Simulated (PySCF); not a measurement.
An unknown gives this computed stick spectrum. Method: TDDFT PBE0/def2-SVPD, vertical, gas phase, core orbitals frozen in the response in PySCF 2.14.0, density-fitted response routines. Geometries: GFN2-xTB, one conformer each.

| state | ν̃ (cm⁻¹) | f | main configurations (H = HOMO, L = LUMO) |
| --- | --- | --- | --- |
| S1 | 35670 | 0.097 | H→L (94%) |
| S2 | 40090 | 0.036 | H-1→L (80%), H→L+1 (15%) |
| S3 | 50070 | 0.031 | H→L+2 (82%), H→L+1 (13%) |
| S4 | 51010 | 0.211 | H→L+1 (57%), H→L+2 (15%), H-1→L (9%) |
| S5 | 52560 | 0.030 | H-1→L+1 (72%), H-2→L (21%) |
| S6 | 53840 | 0.040 | H→L+3 (67%), H-1→L+2 (19%) |

Orbital energies (eV): HOMO-3 -9.82, HOMO-2 -9.14, HOMO-1 -7.16, HOMO -6.47, LUMO -1.15, LUMO+1 0.41, LUMO+2 0.79.

Problem. Which structure fits? All have the formula C8H9F.
A. `Fc1ccc(CC)cc1`
B. `CC1=C(F)C=CC=CC1`
C. `Cc1cc(C)cc(F)c1`

Solution. B. Its S1, at 4.42 eV, is the lowest among the candidates; the nearest of the others has S1 at 5.33 eV. S1 is HOMO→LUMO (94%). Löwdin shares by element: HOMO carbon 62% or more (atoms not listed hold the other 38%); LUMO carbon 68% or more (atoms not listed hold the other 32%). At the same level the other candidates give, for their lowest levels:
- `CCc1ccc(F)cc1`: 5.33 eV (f 0.020); 6.09 eV (f 0.046); 6.70 eV (f 0.056); 7.04 eV (f 0.656); 7.09 eV (f 0.377); T1 4.10 eV; HOMO -6.96, LUMO -0.49 eV
- `Cc1cc(C)cc(F)c1`: 5.34 eV (f 0.008); 6.00 eV (f 0.013); 6.72 eV (f 0.001); 6.79 eV (f 0.435); 6.82 eV (f 0.011); T1 4.06 eV; HOMO -7.03, LUMO -0.34 eV
Triplets come from the Tamm–Dancoff approximation.

Timing: 3 timed runs behind this (TDDFT PBE0/def2-SVPD; inputs of 18 atoms) needed 47 to 85 s of wall time each, on one thread of Arm Neoverse N1 or Arm Neoverse V2. The hosts were shared with other jobs, which can slow a run.
